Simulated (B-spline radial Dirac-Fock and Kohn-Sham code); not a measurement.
# Fr⁺: photoemission with 222 eV photons

System: Fr⁺, [Xe] 4f14 5d10 6s2 6p6.

Level of theory: a relativistic central-field model (Hartree-Slater potential of the initial state, Latter tail, multipole expansion of the photon field, Dirac-Fock thresholds); a B-spline atomic structure program. The asymmetry parameter β is from the dipole term alone. Kinetic energies are from the vacuum level.

The last column is dσ/dΩ = σ/(4π) · [1 − (β/2) P₂(cos θ)] at θ = 90° from the beam of unpolarised light.

```
  subshell  electrons  binding (eV)  kinetic (eV)  σ (kb)      β  dσ/dΩ (kb/sr)
O2 (5p1/2)          2         193.1         28.90     159   1.45           17.2
O3 (5p3/2)          4         157.5         64.53       ?      ?              ?
O4 (5d3/2)          4         73.45         148.5    99.6   0.83           9.56
O5 (5d5/2)          6         68.45         153.5     135   0.15           11.1
   P1 (6s)          2         40.74         181.3    22.8   1.23           2.37
P2 (6p1/2)          2         24.82         197.2    16.8   0.06           1.35
P3 (6p3/2)          4         19.83         202.2    42.5  -0.05           3.34
```

Task: What are σ and β for O3 (5p3/2)?

Result: σ = 270 kb, the largest of all subshells and 36 % of the total, and β = -0.41, which gives dσ/dΩ = 19.3 kb/sr.

Run: 5.6 s of CPU time on 1 thread of Neoverse-V1 (shared host), peak memory 0.49 GiB.

Values without a named source are computed, but for edge energies of neutral atoms, which are taken from tables.
